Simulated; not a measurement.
Program: an electronic-structure code. Geometries: PBE0-D4/def2-TZVP. ΔE: electronic, gas phase. CCSD(T)/CBS is the MP2 limit (def2-TZVPP, def2-QZVPP) plus CCSD(T) − MP2 in def2-TZVPP, frozen cores. DFT in def2-TZVPP. One conformer a species, not always the lowest.

Consider the cleavage of the Si–B bond: `C[SiH2]BO[SiH3]` + `N[SiH2]F` → `C[SiH2]N[SiH2]F` + `BO[SiH3]`.

(1) Is it downhill or uphill in electronic energy at CCSD(T)/CBS, and by how much? (An estimate is asked.)

(2) What do these levels give: ωB97M-V, PBE, r2SCAN, CCSD/def2-TZVPP, HF/def2-QZVPP, SCS-MP2/def2-QZVPP? (An estimate is asked.)

Largest T1 diagnostic among the species: 0.013.

Results:

(1) Computed: Downhill: ΔE = -20.6 kcal/mol.

(2) The program gave: ωB97M-V -21.0, PBE -15.7, r2SCAN -19.2, CCSD/def2-TZVPP -20.8, HF/def2-QZVPP -23.8, SCS-MP2/def2-QZVPP -22.7 kcal/mol.

In def2-TZVPP, CCSD(T) changes the Hartree–Fock value by +3.0 kcal/mol (the triples alone add +0.3 kcal/mol) and MP2 changes it by +1.0 kcal/mol. The D4 term adds −0.9 kcal/mol with B3LYP and −0.5 kcal/mol with PBE0; it sums over pairs of atoms, weighted by their polarisabilities, and B3LYP, whose exchange is more repulsive, gets the larger term. From PBE to PBE0 (25 % exact exchange), in def2-TZVPP and without D4, ΔE moves by −1.7 kcal/mol.

B3LYP here is the variant with VWN-RPA as its local correlation; programs differ in this.

Wall times of runs on species here (7 to 14 atoms): PBE0-D4/def2-TZVPP single point (4 runs), 1 to 3.9 s each; wB97M-V/def2-TZVPP single point (4 runs), 3.7 to 16 s each; PBE0-D4/def2-TZVP relaxation (4 runs), 10 to 47 s each; CCSD(T)/def2-TZVPP single point (4 runs), 11 s to 4.8 min each. They ran on 2 to 4 threads of various AMD EPYC and Arm Neoverse processors (where recorded). Some hosts were shared with other jobs. The program was a development build.
